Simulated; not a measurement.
Two members of one family (Series AlCl2X), computed with an electronic-structure code in the gas phase. The two geometries come from different levels. Binding counts from free atoms in the multiplicity of their measured ground term, without zero-point energy. A dash marks a value that wasn't run or was left out as unsound. The structures are stationary points that may keep the symmetry of their start. Remarks come from the PBE and PBE0 runs and from stability tests at other levels; not every state was tested. HOMO above LUMO (over both spins in singlets and doublets, within one spin in higher multiplets; at PBE or PBE0), or a gap under 0.15 eV within one spin, warns that the state may not be the lowest or that an electron is smeared out.

First: AlCl2(OH) (singlet, charge 0, PBE0-D4/def2-TZVP geometry).

```xyz
5

Al   -0.242   -0.279    0.128
Cl   -2.194   -0.555    0.759
Cl    1.069   -1.893    0.068
O     0.241    1.262   -0.326
H     1.126    1.465   -0.628
```

| level | HOMO (eV) | LUMO (eV) | gap (eV) | vertical IE (eV) | vertical triplet (eV) | binding per atom (eV) |
| --- | --- | --- | --- | --- | --- | --- |
| PBE-D4/def2-SVP | -7.60 | -1.58 | 6.02 | – | – | 3.72 |
| PBE-D4/def2-TZVP | -7.85 | -1.82 | 6.03 | 10.91 | 5.94 | 3.73 |
| r2SCAN-D4/def2-TZVP | -8.23 | -1.35 | 6.88 | 11.19 | 6.39 | 3.75 |
| PBE0-D4/def2-SVP | -9.12 | -0.75 | 8.37 | – | – | 3.64 |
| PBE0-D4/def2-TZVP | -9.31 | -0.97 | 8.34 | 11.49 | – | 3.66 |

Remarks: gap within one spin near zero at PBE or PBE0 (+1 doublet), gap within one spin near zero at PBE or PBE0 (triplet).

Second: AlCl2(CCH) (singlet, charge 0, PBE0-D4/def2-SVP geometry).

```
atom    x (Å)    y (Å)    z (Å)
 Al1  -0.3130  -0.4597  -1.0330
 Cl2  -1.2111  -2.3383  -1.1368
 Cl3   0.0152   0.5834  -2.8082
  C4   0.1911   0.2786   0.6270
  C5   0.5157   0.7568   1.7016
  H6   0.8021   1.1791   2.6494
```

Q: What does the change do? Estimate second minus first.

A: 
```json
{"level": "PBE-D4/def2-SVP", "Δ HOMO (eV)": "0.33", "Δ LUMO (eV)": "-0.80", "Δ gap (eV)": "-1.12", "Δ vertical IE (eV)": "–", "Δ vertical triplet (eV)": "–", "Δ binding per atom (eV)": "0.63"}
{"level": "PBE-D4/def2-TZVP", "Δ HOMO (eV)": "0.44", "Δ LUMO (eV)": "-0.69", "Δ gap (eV)": "-1.14", "Δ vertical IE (eV)": "-0.66", "Δ vertical triplet (eV)": "-1.33", "Δ binding per atom (eV)": "0.59"}
{"level": "r2SCAN-D4/def2-TZVP", "Δ HOMO (eV)": "0.57", "Δ LUMO (eV)": "-0.93", "Δ gap (eV)": "-1.49", "Δ vertical IE (eV)": "-0.77", "Δ vertical triplet (eV)": "-1.97", "Δ binding per atom (eV)": "0.51"}
{"level": "PBE0-D4/def2-SVP", "Δ HOMO (eV)": "0.54", "Δ LUMO (eV)": "-0.86", "Δ gap (eV)": "-1.40", "Δ vertical IE (eV)": "–", "Δ vertical triplet (eV)": "–", "Δ binding per atom (eV)": "0.61"}
{"level": "PBE0-D4/def2-TZVP", "Δ HOMO (eV)": "0.66", "Δ LUMO (eV)": "-0.75", "Δ gap (eV)": "-1.41", "Δ vertical IE (eV)": "-0.78", "Δ vertical triplet (eV)": "–", "Δ binding per atom (eV)": "0.57"}
```

Wall time of the runs: PBE-D4/def2-SVP single point (2 runs, 5 to 6 atoms), 0.6 to 0.65 s each; PBE0-D4/def2-SVP single point (2 runs, 5 to 6 atoms), 0.75 to 0.85 s each; PBE-D4/def2-TZVP single point (6 runs, 5 to 6 atoms), 1.1 to 5.5 s each; PBE0-D4/def2-SVP relaxation (6 atoms), 5.5 s; PBE0-D4/def2-TZVP single point (6 runs, 5 to 6 atoms), 1.3 to 11 s each; r2SCAN-D4/def2-TZVP single point (6 runs, 5 to 6 atoms), 1.6 to 16 s each; PBE0-D4/def2-TZVP relaxation (5 atoms), 25 s. They ran on 4 threads of Arm Neoverse V2 or Intel Xeon Platinum 8375C. Launch command: `dft run in.yaml --threads 4 --pin off --events-out ev --progress --plain --max-ram 3916MiB`. Each time covers all that its run computed. The hosts were shared with other jobs. The program was a development build.
